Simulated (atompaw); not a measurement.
## Building the PAW (atompaw) potential for O (PBE, scalar-relativistic).

Input for atompaw 4.2.0.5:

```
O 8
GGA-PBE scalarrelativistic loggrid 1500 logderivrange -4 5 226
2 2 0 0 0 0
2 1 4
0 0 0
c
v
v
2
1.15 0.90 1.05 0.75
y
-1.15
n
y
1.45
n
y
-0.05
y
1.15
n
custom rrkj vanderbiltortho sinc
3 0.5 troulliermartins
1.15
1.15
1.15
1.15
1.15
1.15
PWSCFOUT
UPFDX 0.0125d0 UPFXMIN -7.d0 UPFZMESH 8.d0
END
```

Command:

```bash
atompaw < O.input > O.log
```

Resulting log (summary file):

```
[... start of the log left out ...]
   Valence                  :      -41.15661530367223

 PAW parameters:
       lmax =            2
         rc =    1.1535434207955506
        irc =          940
   rc_shape =   0.90521799010107307
    rc_vloc =    1.0533104667412487
    rc_core =   0.75470181393825841
   Vloc: Norm-conserving Troullier-Martins with l= 3;e=   5.0000E-01
   Projector type: RRKJ pseudization + Vanderbilt ortho.
   Sinc^2 compensation charge shape zeroed at   9.0522E-01

 Number of basis functions     6
 No.   n  nodes  l      Energy         Cp coeff         Occ
  1    2    1    0   -0.1761144E+01  0.7282103E+03  0.2000000E+01
  2  999    2    0   -0.1150000E+01  0.4041229E+03  0.0000000E+00
  3    2    0    1   -0.6637386E+00 -0.4649576E+03  0.4000000E+01
  4  999    1    1    0.1450000E+01 -0.4654158E+02  0.0000000E+00
  5  999    0    2   -0.5000000E-01  0.2383892E+05  0.0000000E+00
  6  999    1    2    0.1150000E+01  0.1843663E+05  0.0000000E+00

 Eigenvalues of overlap operator (in the basis of projectors):
    1       -1.12706813E+07
    2        3.54486832E-01
    3        4.02597796E-01
    4        2.17950505E+02
    5        2.08735071E+03
    6        4.24527307E+04

The overlap operator has at least one negative eigenvalue!
It might be not positive definite...
Program is stopping.
This probably means that your projectors are too similar
or that your PAW basis is incomplete.
Advice: try to change your input parameters (f.i. : reference energies).
```

The run stopped because the overlap operator built from these waves and projectors is not positive definite.

The run took about 2.7 s on one core of a shared server CPU.
